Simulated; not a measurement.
Consider the silylene formation by 1,1-elimination: `C[SiH](O)O[Si](C)(O)O` → `CO[SiH](C)O` + `O[Si]O`.

Calculated with an electronic-structure code (gas phase, PBE0-D4/def2-TZVP geometries, no zero-point term in ΔE). CBS: MP2 limit from def2 TZ/QZ plus the TZ coupled-cluster correction, frozen cores. This one scheme is used for every species. Functionals use def2-TZVPP. B3LYP here is the variant with VWN-RPA as its local correlation; programs differ in this. One conformer a species, not always the lowest.

```csv
level,ΔE (kcal/mol),difference from CCSD(T)/CBS
r2SCAN-D4,92.9,2.4
B3LYP-D4,87.0,-3.5
ωB97X-V,90.0,-0.5
ωB97M-V,87.6,-2.9
PBE0,86.9,-3.6
MP2/def2-TZVPP,93.2,2.7
SCS-MP2/def2-TZVPP,89.9,-0.6
CCSD(T)/def2-TZVPP,88.9,-1.6
HF/CBS(def2),90.0,-0.5
MP2/CBS(def2),94.8,4.3
CCSD(T)/CBS,90.5,0
```

Largest T1 diagnostic among the species: 0.015.

From PBE to PBE0 (25 % exact exchange), in def2-TZVPP and without D4, ΔE moves by +6.5 kcal/mol. The D4 term adds +5.2 kcal/mol with B3LYP and +3.0 kcal/mol with PBE0; it sums over pairs of atoms, weighted by their polarisabilities, and B3LYP, whose exchange is more repulsive, gets the larger term.

CCSD(T)/CBS has its own doubt, a few kJ/mol and more with outer-core shells, so smaller differences from it don't rank the levels.

Wall-clock times of runs on species here: PBE0-D4/def2-TZVP relaxation (3 runs), 5.5 to 61 s each. They ran on 2 to 3 threads of AMD EPYC 7R13 (where recorded), plus one NVIDIA H100 GPU for 2 of the runs. Some shared hosts and GPUs; development build.
